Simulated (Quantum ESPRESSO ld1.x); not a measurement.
Po II, 83 electrons, occupied as [Hg] 6p2 5f1 (not the ground configuration). Calculated with ld1.x of Quantum ESPRESSO 7.5: Dirac Kohn-Sham, revPBE, spin-unpolarised, spherical densities, point nucleus; open shells fill j = l - 1/2 first.

Normalised radial functions P(r) = r R(r) (large component), r in bohr:

r	5p3/2	5d5/2	5f7/2
0.00166	0.0049	0.0000	0.0000
0.002332	0.0092	0.0001	0.0000
0.003277	0.0168	0.0002	0.0000
0.004604	0.0303	0.0006	0.0000
0.006468	0.0533	0.0016	0.0000
0.008997	0.0895	0.0039	0.0000
0.01264	0.1452	0.0096	0.0000
0.01776	0.2193	0.0227	0.0000
0.02495	0.2965	0.0507	0.0001
0.03506	0.3333	0.1048	0.0004
0.04925	0.2564	0.1939	0.0011
0.0692	0.0087	0.3046	0.0029
0.09722	-0.3300	0.3690	0.0068
0.1366	-0.4547	0.2621	0.0140
0.1919	-0.0671	-0.0838	0.0234
0.2696	0.5544	-0.4697	0.0298
0.3788	0.5554	-0.4620	0.0252
0.5322	-0.3193	0.1067	0.0051
0.7477	-1.1368	0.8011	-0.0259
1.05	-1.0829	1.0398	-0.0592
1.476	-0.5212	0.7620	-0.0915
2.053	-0.1378	0.3639	-0.1287
2.884	-0.0164	0.1036	-0.1805
4.052	-0.0007	0.0155	-0.2495
5.693	0.0000	0.0010	-0.3312
7.998	0.0000	0.0000	-0.3737
11.24	0.0000	0.0000	-0.2464
15.79	0.0000	0.0000	-0.0855
22.18	0.0000	0.0000	-0.0121

5p3/2: eigenvalue -112.10 eV, 3 radial nodes at r = 0.0698, 0.199, 0.480 bohr, <r> = 0.947 bohr, 90 % of the charge inside 1.36 bohr. 5d5/2: eigenvalue -44.905 eV, 2 radial nodes at r = 0.179, 0.506 bohr, <r> = 1.19 bohr, 90 % of the charge inside 1.77 bohr. 5f7/2 (empty): eigenvalue -2.500 eV, 1 radial node at r = 0.567 bohr, <r> = 7.98 bohr, 90 % of the charge inside 11.9 bohr.

The run behind this took 0.95 s of wall time on one thread (processor not recorded).
